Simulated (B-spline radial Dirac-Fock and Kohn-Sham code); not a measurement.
**Ionisation of each subshell: Np⁵⁺**

System: neptunium as Np⁵⁺, configuration [Rn] 7s2 (not the ground configuration); nuclear rms radius 5.7436 fm (A = 237).

Input of the calculation (task.json; shells as n, l, electrons):

```json
{"items": [{
  "Z": 93,
  "q": 5,
  "cfg": [[1, 0, 2], [2, 0, 2], [2, 1, 6], [3, 0, 2], [3, 1, 6], [3, 2, 10], [4, 0, 2], [4, 1, 6], [4, 2, 10], [4, 3, 14], [5, 0, 2], [5, 1, 6], [5, 2, 10], [6, 0, 2], [6, 1, 6], [7, 0, 2]],
  "A": 237,
  "rrms": 5.7436,
  "do": ["binding"]
}]}
```

Run with: `python xray_run.py task.json out`

The computed values come from an atomic code on a B-spline grid: relaxed Dirac-Fock hole states (ΔSCF) with Breit and QED corrections and a finite nucleus. Correlation and solid-state effects are left out. Energies are counted from the vacuum level.

All terms are in eV, carry their sign (relaxation lowers the binding energy) and add up to the binding energy; ⟨r⟩ is the mean radius of the orbital in the initial state.

| subshell | −ε (Koopmans) | relaxation | Gaunt | retardation | self-energy | vacuum polarisation | binding energy | ⟨r⟩ (bohr) |
| --- | --- | --- | --- | --- | --- | --- | --- | --- |
| K (1s) | 119616.1 | -102.74 | -551.90 | 53.44 | -356.57 | 90.50 | 118748.9 | 0.013 |
| L1 (2s) | 22686.5 | -60.17 | -67.34 | 5.24 | -58.64 | 14.37 | 22520.0 | 0.056 |
| L2 (2p1/2) | 21859.8 | -66.13 | -113.56 | 10.77 | -5.37 | 1.74 | 21687.2 | 0.045 |
| L3 (2p3/2) | 17816.7 | -59.80 | -71.57 | 17.14 | -5.35 | -0.44 | 17696.7 | 0.055 |
| M1 (3s) | 5892.5 | -32.68 | -13.26 | 1.02 | -13.75 | 3.36 | 5837.2 | 0.145 |
| M2 (3p1/2) | 5517.2 | -34.32 | -22.45 | 1.73 | -1.58 | 0.44 | 5461.1 | 0.136 |
| M3 (3p3/2) | 4573.5 | -30.87 | -13.63 | 3.46 | -1.39 | -0.14 | 4531.0 | 0.154 |
| M4 (3d3/2) | 3983.7 | -34.63 | -9.93 | 0.96 | 0.92 | -0.16 | 3940.8 | 0.133 |
| M5 (3d5/2) | 3794.8 | -33.50 | -6.93 | 1.05 | 0.44 | -0.15 | 3755.7 | 0.139 |
| N1 (4s) | 1615.8 | -13.79 | -2.97 | 0.22 | -3.64 | 0.90 | 1596.6 | 0.314 |
| N2 (4p1/2) | 1445.0 | -13.97 | -5.18 | 0.37 | -0.32 | 0.10 | 1426.0 | 0.313 |
| N3 (4p3/2) | 1194.3 | -12.21 | -2.79 | 0.82 | -0.27 | -0.05 | 1179.8 | 0.348 |
| N4 (4d3/2) | 921.6 | -12.52 | -1.54 | 0.12 | 0.31 | -0.06 | 907.9 | 0.344 |
| N5 (4d5/2) | 875.3 | -12.01 | -0.82 | 0.14 | 0.19 | -0.05 | 862.8 | 0.355 |
| N6 (4f5/2) | 515.8 | -12.86 | 0.19 | -0.12 | 0.28 | -0.04 | 503.2 | 0.344 |
| N7 (4f7/2) | 503.7 | -12.58 | 0.52 | -0.11 | 0.23 | -0.04 | 491.8 | 0.349 |
| O1 (5s) | 435.1 | -4.59 | -0.58 | 0.03 | -0.87 | 0.22 | 429.3 | 0.654 |
| O2 (5p1/2) | 365.1 | -4.42 | -1.05 | 0.06 | -0.02 | 0.02 | 359.6 | 0.679 |
| O3 (5p3/2) | 304.4 | -3.76 | -0.48 | 0.17 | -0.01 | -0.02 | 300.3 | 0.752 |
| O4 (5d3/2) | 197.2 | -3.33 | -0.12 | 0.00 | 0.11 | -0.02 | 193.9 | 0.832 |
| O5 (5d5/2) | 187.8 | -3.16 | 0.02 | 0.00 | 0.09 | -0.02 | 184.7 | 0.857 |
| P1 (6s) | 125.2 | -1.01 | -0.11 | 0.00 | -0.19 | 0.05 | 124.0 | 1.360 |
| P2 (6p1/2) | 99.56 | -0.97 | -0.20 | 0.01 | 0.01 | 0.00 | 98.41 | 1.471 |
| P3 (6p3/2) | 85.91 | -0.74 | -0.08 | 0.03 | 0.01 | -0.01 | 85.13 | 1.632 |
| Q1 (7s) | 46.71 | -0.13 | -0.03 | 0.00 | -0.05 | 0.01 | 46.52 | 2.747 |

For the deepest level, K (1s), the Breit terms make up -0.420 % of the binding energy, QED -0.224 % and orbital relaxation -0.087 %.

Spin-orbit splittings: 2p 3990.6 eV, 3p 930.1 eV, 3d 185.1 eV, 4p 246.2 eV, 4d 45.12 eV, 4f 11.45 eV, 5p 59.32 eV, 5d 9.14 eV.
